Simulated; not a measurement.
Reactions of C₃H₈BFOS, SMILES `CC(C)OB(F)S`.

Computed with an electronic-structure code on PBE0-D4/def2-TZVP structures; ΔE is electronic, products minus reactants. CCSD(T)/CBS is the MP2 limit (def2-TZVPP, def2-QZVPP) plus CCSD(T) − MP2 in def2-TZVPP, frozen cores. This one scheme is used for every species. No spin–orbit coupling; open shells (•) take unrestricted orbitals. Each species was taken in one conformer, which may not be the lowest.

Problem. Order these by ΔE at CCSD(T)/CBS, lowest first. (Best estimate.)
A. `CC(C)OB(F)S` + `C=C(F)C(F)F` → `CC(C)OBS` + `C=C(F)C(F)(F)F`
B. `CC(C)OB(F)S` + H₂ → `CC(C)OBS` + H–F
C. `CC(C)OB(F)S` + NH₃ → `CC(C)OB(N)F` + H₂S
D. `CC(C)OB(F)S` + HCl → `CC(C)OB(S)Cl` + H–F
E. `CC(C)OB(F)S` → `FBS` + acetone
F. `CC(C)OB(F)S` → `F[B]S`• + `CC(C)[O]`•
G. `CC(C)OB(F)S` + H₂O → `CC(C)OB(O)F` + H₂S
H. `CC(C)OB(F)S` + `OC[NH][AlH2]` → `CC(C)OB(O)F` + `[AlH2][NH]CS`

Solution. H (-0.83 eV), G (-0.65 eV), C (-0.40 eV), D (+0.48 eV), B (+1.12 eV), A (+1.71 eV), E (+2.10 eV), F (+6.18 eV).

Largest T1 diagnostic: 0.017, for `CC(C)[O]`•.

Wall-clock times of runs on species here: PBE0-D4/def2-TZVP vibrational analysis (15 runs), 0.15 s to 2.3 min each. They ran on 2 to 4 threads of various AMD EPYC and Arm Neoverse processors (where recorded), plus one NVIDIA H100 GPU for one of the runs. Some shared hosts and GPUs; development build.
